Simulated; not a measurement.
The numbers below are computed, except where a source is named.
Question: The nobelium ion No+, 101 electrons, occupied as [Rn] 5f14 7s1. Level of theory: Dirac Kohn-Sham, PBE, spin-unpolarised, spherical densities, finite nucleus; Fermi nuclear charge, rms radius 5.9 fm (estimated from 0.836 A^(1/3) + 0.57 fm) (a radial shooting solver on a logarithmic mesh with Libxc functionals). Some entries of the table are withheld. Estimate them.

orbital,occ.,eigenvalue (hartree),<r> (bohr),<r^2> (bohr^2)
1s1/2,2,-5493.086,(1),0.0001930
2s1/2,2,(2),0.04784,0.002789
2p1/2,2,-1036.192,0.03804,0.001866
2p3/2,4,-797.8336,0.04974,0.003019
3s1/2,2,-278.3795,0.1253,0.01816
3p1/2,2,-263.0377,0.1169,0.01609
3p3/2,4,-206.6558,0.1377,0.02209
3d3/2,4,-182.5462,0.1180,0.01635
3d5/2,6,-171.8874,0.1240,0.01792
4s1/2,2,-75.04211,0.2700,0.08252
4p1/2,2,-67.81765,0.2666,0.08109
4p3/2,4,-52.37696,0.3060,0.1064
4d3/2,4,(3),0.2991,0.1031
4d5/2,6,(4),0.3103,0.1107
4f5/2,6,-23.30103,0.2921,0.09900
4f7/2,8,-22.53980,0.2974,0.1025
5s1/2,2,-17.49616,0.5464,0.3341
5p1/2,2,-14.46529,0.5612,0.3541
5p3/2,4,-10.40158,0.6439,0.4656
5d3/2,4,-5.97235,0.7008,0.5581
5d5/2,6,-5.37631,0.7289,0.6038
6s1/2,2,-2.58198,1.210,1.639
6p1/2,2,(5),1.348,2.051
6p3/2,4,(6),1.647,3.074
5f5/2,6,-0.51266,1.035,1.329
5f7/2,8,-0.42685,1.080,1.465
7s1/2,1,-0.35954,(7),(8)

Answer: 
(1) 1s1/2 <r> (bohr): 0.01162
(2) 2s1/2 eigenvalue (hartree): -1068.749
(3) 4d3/2 eigenvalue (hartree): -41.00067
(4) 4d5/2 eigenvalue (hartree): -38.29231
(5) 6p1/2 eigenvalue (hartree): -1.67657
(6) 6p3/2 eigenvalue (hartree): -1.07040
(7) 7s1/2 <r> (bohr): 3.419
(8) 7s1/2 <r^2> (bohr^2): 13.16

The calculation behind this needed 0.27 s of wall time on one thread (processor not recorded).
